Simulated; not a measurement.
The numbers below are computed, except where a source is named.
All-electron atom: Ac42+ in [Kr] 4d10 4f1. Level of theory: scalar-relativistic Kohn-Sham, PBEsol, spin-polarised, spherical densities, finite nucleus; open shells are filled with parallel spins first (spin-orbit coupling, left out, can overturn this in heavy ions); Fermi nuclear charge, rms radius 5.6697 fm (a radial shooting solver on a logarithmic mesh with Libxc functionals).

Radial electron density D(r) = 4 pi r^2 rho(r):

r (bohr),D(r) (e/bohr),spin D(r)
0.00116,22.59,-0.0000679
0.001308,26.42,-0.0000791
0.001475,30.78,-0.0000917
0.001663,35.71,-0.000106
0.001875,41.26,-0.000121
0.002114,47.43,-0.000139
0.002384,54.23,-0.000157
0.002688,61.60,-0.000177
0.00303,69.50,-0.000198
0.003417,77.78,-0.000220
0.003852,86.29,-0.000242
0.004343,94.80,-0.000263
0.004897,103.0,-0.000285
0.005521,110.6,-0.000305
0.006225,117.1,-0.000326
0.007019,122.3,-0.000348
0.007914,125.7,-0.000374
0.008923,127.2,-0.000408
0.01006,126.6,-0.000455
0.01134,124.3,-0.000526
0.01279,120.7,-0.000630
0.01442,116.7,-0.000778
0.01626,113.4,-0.000982
0.01833,112.1,-0.00124
0.02067,114.1,-0.00156
0.0233,120.0,-0.00190
0.02628,129.8,-0.00222
0.02963,142.5,-0.00240
0.0334,155.8,-0.00229
0.03766,166.9,-0.00162
0.04246,173.0,0.0000545
0.04788,172.3,0.00354
0.05398,164.9,0.0103
0.06086,153.7,0.0231
0.06862,143.1,0.0467
0.07737,137.9,0.0896
0.08724,140.7,0.164
0.09836,149.7,0.290
0.1109,158.8,0.488
0.125,160.3,0.784
0.141,148.9,1.19
0.159,125.8,1.72
0.1792,98.78,2.32
0.2021,78.28,2.93
0.2278,70.79,3.43
0.2569,74.52,3.71
0.2896,80.75,3.66
0.3266,80.04,3.27
0.3682,68.52,2.61
0.4151,49.45,1.84
0.4681,29.68,1.13
0.5278,14.63,0.595
0.595,5.834,0.263
0.6709,1.850,0.0957
0.7564,0.4560,0.0280
0.8529,0.08489,0.00637
0.9616,0.01158,0.00109
1.084,0.001118,0.000135

D(r) has 4 maxima, at r = 0.00914, 0.0446, 0.120, 0.306 bohr, and minima at 0.0182, 0.0786, 0.230 bohr, inside which lie 1.85, 10.94, 29.20 electrons.

Cost: the calculation behind this took 0.16 s on one thread (processor not recorded).
